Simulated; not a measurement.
Reactions of CH5NOSi (`N=C(O)[SiH3]`).

Program: an electronic-structure code. Geometries: PBE0-D4/def2-TZVP. ΔE: electronic, gas phase. CCSD(T)/CBS is the MP2 limit (def2-TZVPP, def2-QZVPP) plus CCSD(T) − MP2 in def2-TZVPP, frozen cores. This one scheme is used for every species. Functionals use def2-TZVPP. For Ge outer-core shells are correlated without core-valence functions, which leaves a few kJ/mol of doubt a bond. Scalar relativity is left out up to krypton. Each species was taken in one conformer, which may not be the lowest.

| reaction | HF/CBS(def2) (eV) | PBE-D4 (eV) | CCSD(T)/CBS(def2) (eV) |
| --- | --- | --- | --- |
| `N=C(O)[SiH3]` + `[F][GeH]([F])[O][SiH3]` → `N=C(O)[SiH2][SiH3]` + `[OH][GeH]([F])[F]` | 1.30 | 0.67 | 0.97 |
| `N=C(O)[SiH3]` + H–F → `N=C(O)F` + SiH₄ | 0.00 | 0.24 | 0.40 |
| `N=C(O)[SiH3]` + `C=C(F)Cl` → `F/C(Cl)=C\[SiH3]` + `N=CO` | -0.22 | -0.19 | -0.19 |
| `N=C(O)[SiH3]` + `C[SiH](O)F` → `C[Si](O)(F)[SiH3]` + `N=CO` | 0.04 | -0.14 | -0.01 |
| `N=C(O)[SiH3]` + `O[Si]O` → `O[Si]O[SiH3]` + `N=CO` | -1.40 | -0.98 | -1.12 |

Largest T1 diagnostic: 0.015, for `O[Si]O`.

Wall-clock times of runs on species here: PBE0-D4/def2-TZVP vibrational analysis (11 runs), 1.2 s to 2.9 min each. They ran on 2 to 4 threads of various AMD EPYC, Arm Neoverse and Intel Xeon processors (where recorded). Some shared hosts; development build.
